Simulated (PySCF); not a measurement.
Bonds (- single, = double, # triple, : aromatic): O1=C2, C2-C3, C3-C4, C4=C5, C5-Si6, C2-N7, N7-Si8. C3 carries H9, H10; C4 carries H11; C5 carries H12; Si6 carries H13, H14, H15; N7 carries H16; Si8 carries H17, H18, H19. Stereochemistry as in O=C(C/C=C\[SiH3])N[SiH3].

Theoretical values (PySCF 2.14.0 with density-fitted response routines): geometry from GFN2-xTB, σ from GIAO-PBE0/pcSseg-1. No solvent, equivalent nuclei averaged, no relativistic terms, a single conformation.

Shifts are taken against calculated references (same method and geometry level): 13C, 1H, 29Si against TMS; 17O against H2O; NH3 for 15N.

```csv
atoms,nucleus,count,Hirshfeld charge,δ (ppm)
H11,1H,1,0.05,7.12
Si6,29Si,1,0.31,-90.0
O1,17O,1,-0.27,452.0
N7,15N,1,-0.20,116.1
Si8,29Si,1,0.35,-68.6
H17/H18/H19,1H,3,-0.08,?
H12,1H,1,0.04,?
H9/H10,1H,2,0.05,3.21
C4,13C,1,-0.02,160.4
H13/H14/H15,1H,3,-0.07,?
C2,13C,1,0.18,177.5
H16,1H,1,0.11,5.07
C5,13C,1,-0.15,125.6
C3,13C,1,-0.07,?
```

**Question.** Complete the table.

**Answer.** 
- C3: 47.6 ppm, sp3 CH2 α to a carbonyl; the adjacent C=O deshields it moderately
- H12: 6.00 ppm, hydrogen on an alkene CH; olefinic region
- H17/H18/H19: 4.45 ppm, hydrogen on a silicon bonded to N
- H13/H14/H15: 4.25 ppm, hydrogen on a silicon bonded to C

The OH or NH signal is concentration- and solvent-dependent in practice; the value given is the gas-phase one. Shifts are as computed. Against solution values, carbons near 30 ppm lie about +3 ppm off and those near 130 ppm about +5 ppm. Of 1309 compounds with measured shifts, 239 miss one by over three times the rms of a fit or turn the order of signals round; such compounds aren't used in these exercises. Hydrogen bonding in solution shields acid and N–H amide carbonyl oxygens by tens of ppm. Hydrogen bonding in solution deshields acid and N–H amide carbonyl carbons by as much as 10 ppm beyond these values. Unscaled 17O shifts of doubly bonded oxygen tend to come out too high, by tens of ppm or more. Experimental scales use liquid or dissolved standards, which lie at an offset from isolated NH3 (liquid NH3: subtract about 20 ppm) and H2O (liquid H2O: subtract about 36 ppm).

The PBE0/pcSseg-1 NMR shielding run behind this (19 atoms in its input) needed 52 s of wall time on one thread of Arm Neoverse V1, with a peak memory of 0.93 GiB. The host was shared with other jobs, which can slow a run.
